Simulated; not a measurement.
Abstraction of Br: CH2BrI + GeH2(CH3) → CH2I + GeH2(CH3)Br

Species: CH2BrI (bromoiodomethane) `BrCI`, singlet; GeH2(CH3), doublet; CH2I `[CH2]I`, doublet; GeH2(CH3)Br, singlet. A radical takes Br: the energy is the difference in strength between the C–Br bond broken and the Ge–Br bond made.

Shapes, held fixed at every level: PBE0-D4/def2-TZVP. Programs: an electronic-structure code. The zero-point and thermal change to 298 K, harmonic and unscaled (PBE0-D4/def2-TZVP), is -5.0 kJ/mol.

Problem. Estimate ΔH(298 K) of this reaction.

Solution. The highest level, CCSD(T)/def2-TZVPP, gives ΔH(298 K) = -92.5 kJ/mol; the levels span -125.9 to -81.5. The column of differences is taken from that level and isn't an error. No measured value is set beside it here. Open shells run unrestricted unless RO is named. For atoms past krypton def2 sets carry core potentials with scalar relativity. Relativity is left out for Br, Ge unless named. Correlated rows may include outer-core shells of Br, Ge, I, which these sets cover unevenly. Core time is wall time times threads, on shared x86 and Arm servers, and rough.

```tsv
level	kind	ΔH(298 K) (kJ/mol)	less CCSD(T)/def2-TZVPP	core time (sum over the molecules)
HF/def2-SVP	Hartree–Fock	-125.9	-33.4	–
PBE-D4/def2-TZVPP	GGA	-81.5	+11.0	16 s
BHLYP-D4/def2-TZVPP	global hybrid	-104.3	-11.8	22 s
PBE0-D4/def2-TZVPP	global hybrid	-91.2	+1.3	21 s
r2SCAN0-D4/def2-TZVPP	global hybrid	-104.9	-12.4	37 s
wB97M-V/def2-TZVPP	range-separated hybrid	-88.3	+4.2	76 s
B2PLYP/def2-TZVPP	double hybrid	-92.3	+0.2	33 s
CCSD(T)/def2-TZVPP	coupled cluster or CI	-92.5	0.0	8.8 min
```

Run times: 36 timed runs behind this (inputs of 4 to 8 atoms) needed 1.1 to 85 s of wall time each (median 3.5 s), on 2 to 4 threads of Arm Neoverse V2 (where recorded). For example: PBE-D4/def2-TZVPP single point (4 runs), 1.2 to 1.9 s each; BHLYP-D4/def2-TZVPP single point (4 runs), 1.2 to 2.6 s each; wB97M-V/def2-TZVPP single point (4 runs), 4 to 11 s each; PBE0-D4/def2-TZVP vibrational analysis (4 runs), 22 to 85 s each. This isn't a like-for-like benchmark. Some hosts were shared, and the program was a development build.
